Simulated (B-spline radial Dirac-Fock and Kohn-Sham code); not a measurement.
Rn⁴⁷⁺: scattering cross sections and density moments

System: radon as Rn⁴⁷⁺, [Kr] 4d3.

These are calculated numbers from a radial finite-basis atomic code; the model is Dirac-Fock orbitals of the configuration average with a finite nucleus.

- Sum of ⟨r⟩: 6.967 bohr
- Sum of ⟨r²⟩: 1.942 bohr²
- Sum of ⟨1/r⟩: 613.34 per bohr
- Langevin diamagnetic susceptibility: -1.54 × 10⁻⁶ cm³/mol
- Lamb shielding (α²/3)Σ⟨1/r⟩: 10890 ppm

Coherent scattering is the Thomson cross section weighted by f₀², without anomalous dispersion; incoherent scattering is Klein-Nishina weighted by S. The Lamb formula is the non-relativistic shielding expression. Electron correlation is left out. A dash stands where the photon energy is too low for the impulse approximation behind that column.

```tsv
hν (keV)	coherent (b)	incoherent (b)	incoherent per electron (b)
1	1009	–	–
2	1002	–	–
5	954.7	–	–
10	816.3	–	–
17.4793	590.0	4.698	0.120
20	527.0	5.469	0.140
100	65.39	13.53	0.347
1000	1.011	8.055	0.207
```

Incoherent scattering overtakes coherent scattering between 100 and 1000 keV.
